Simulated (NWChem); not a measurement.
|  | SMILES | formula | geometry optimised at |
|---|---|---|---|
| A | C#C[Si](F)(F)F | C2HF3Si | PBE0/def2-SVP |
| B | [Br][Bi]([Br])[Br] | BiBr3 | PBE0/def2-SVP |
| C | C=[SiH2] | CH4Si | PBE0-D3(BJ)/def2-TZVP |
| D | [Br][Ga]([Br])[Br] | GaBr3 | PBE-D3(BJ)/def2-SVP |

### Question
Rank by vertical ionisation energy (ΔSCF), lowest first, as NWChem gives it at B3LYP/def2-SVP; def2 core potentials past Kr.

### Answer
C (8.84 eV), B (9.99 eV), D (10.37 eV), A (11.89 eV)
